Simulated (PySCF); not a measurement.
Ranking problems on computed properties.

All species are isolated and taken at one optimised geometry, non-relativistic unless stated. Electronic properties by PySCF.

Dipoles, sizes and rotational constants follow the conformer. The torsions of the flexible species, by atom-mapped SMILES:
- `[CH2:1]=[C:2]([CH2:3][Cl:4])[C:5](=[O:6])[O:7][CH3:8]`: C1–C2–C3–Cl4 104°, C1–C2–C5–O6 -2°, C2–C5–O7–C8 179°
- `[CH3:1][S:2][CH2:3][CH2:4][C:5]#[N:6]`: C1–S2–C3–C4 180°, S2–C3–C4–C5 180°
- `[CH:1]#[C:2]/[C:3](=[CH:4]/[C:5]#[N:6])[CH2:7][C:8](=[CH2:9])[F:10]`: C2–C3–C7–C8 81°, C3–C7–C8–C9 94°
- `[CH:1]#[C:2][c:3]1[cH:4][cH:5][c:6]([NH2:7])[c:8]([F:9])[cH:10]1`: H–N7–C6–C5 165°, H–N7–C6–C5 21°
- `[CH3:1]/[CH:2]=[C:3](/[Cl:4])[C:5](=[O:6])[O:7][CH3:8]`: C2–C3–C5–O6 -4°, C3–C5–O7–C8 179°
- `[SiH3:1][O:2][C:3]1[CH2:4][CH:5]=[CH:6][CH2:7]1`: Si1–O2–C3–C4 157°
- `[CH3:1][P:2]([CH3:3])[PH:4][PH2:5]`: C1–P2–P4–P5 -179°, H–P5–P4–P2 174°, H–P5–P4–P2 -94°
- `[SiH3:1][O:2][C@H:3]1[CH:4][CH2:5][CH:6]=[CH:7]1`: Si1–O2–C3–C4 -174°
- `[CH3:1][C@@H:2]1[O:3][C:4](=[O:5])[C@@H:6]1[CH2:7][Cl:8]`: C4–C6–C7–Cl8 -174°

The conformers of `O=C1C[C@@H](Cl)CCO1` aren't listed.

(1) Rank by dipole moment, lowest first (PBE0/def2-SVPD at GFN2-xTB geometries).
A. `C/C=C(\C(OC)=O)Cl`
B. `CSCCC#N`
C. `C#Cc1ccc(N)c(F)c1`
D. `C#C/C(=C/C#N)CC(=C)F`
E. `C=C(CCl)C(=O)OC`
F. `n12ccc(F)c1cccc2`

(2) Rank by HOMO–LUMO gap, lowest first (PBE0/def2-SVPD at GFN2-xTB geometries).
A. `C/C=C(/Cl)C(=O)OC`
B. `Nc1ccc(C#C)cc1F`
C. `C=C(CCl)C(=O)OC`
D. `Cc1cc(C#N)ccc1F`

(3) By how much do the two ends of that ranking differ?

(4) Rank by smallest rotational constant, highest first (GFN2-xTB).
A. `C1C[CH][C@H](O[SiH3])C=1` [radical]
B. `[SiH3]O[C]1CC=CC1` [radical]
C. `CP(C)PP`
D. `C/C=C(/Cl)C(=O)OC`

(5) Rank by lowest singlet excitation, lowest first (TDDFT PBE0/def2-SVPD at GFN2-xTB geometries).
A. `C[C@@H]1OC(=O)[C@@H]1CCl`
B. `CSCCC#N`
C. `Cc1cc(C#N)ccc1F`
D. `O=C1C[C@@H](Cl)CCO1`
E. `Fc1ccn2ccccc12`

(6) Rank by static isotropic polarisability, lowest first (PBE0/def2-SVPD at GFN2-xTB geometries).
A. `C/C=C(/Cl)C(=O)OC`
B. `C#Cc1ccc(N)c(F)c1`
C. `C(/C#C)(CC(=C)F)=C\C#N`
D. `C[C@@H]1OC(=O)[C@@H]1CCl`
E. `Fc1ccn2ccccc12`
F. `CC1=C(F)C=CC(C#N)=C1`
G. `C(SC)CC#N`
H. `C=C(CCl)C(=O)OC`

(7) Rank by electronic spatial extent ⟨r²⟩ about the centre of nuclear charge, highest first (PBE0/def2-SVPD at GFN2-xTB geometries).
A. `Fc1ccn2ccccc12`
B. `C#C/C(=C/C#N)CC(=C)F`
C. `CSCCC#N`
D. `C#CC1=CC(F)=C(N)C=C1`
E. `C/C=C(/Cl)C(=O)OC`

Answers

(1) A (0.41 D), E (1.91 D), C (2.48 D), F (2.68 D), D (3.01 D), B (3.51 D).

(2) B (5.31 eV), A (5.88 eV), D (6.09 eV), C (6.51 eV).

(3) By 1.20 eV, between `C=C(CCl)C(=O)OC` and `C#Cc1ccc(N)c(F)c1`.

(4) C (1.214 GHz), A (1.136 GHz), B (1.071 GHz), D (0.877 GHz).

(5) E (3.63 eV), C (5.15 eV), B (5.25 eV), D (5.57 eV), A (5.82 eV).

(6) G (74.0 au), D (76.7 au), H (82.1 au), A (84.1 au), F (97.1 au), E (99.9 au), C (101.8 au), B (107.5 au).

(7) D (1530 bohr²), B (1501 bohr²), E (1280 bohr²), A (1245 bohr²), C (1063 bohr²).

Cost: 12 timed runs behind this (inputs of 13 to 16 atoms) took 20 s to 2 min of wall time each (median 64 s), on one thread of various Arm Neoverse and Intel Xeon processors (where recorded). Some hosts were shared with other jobs.
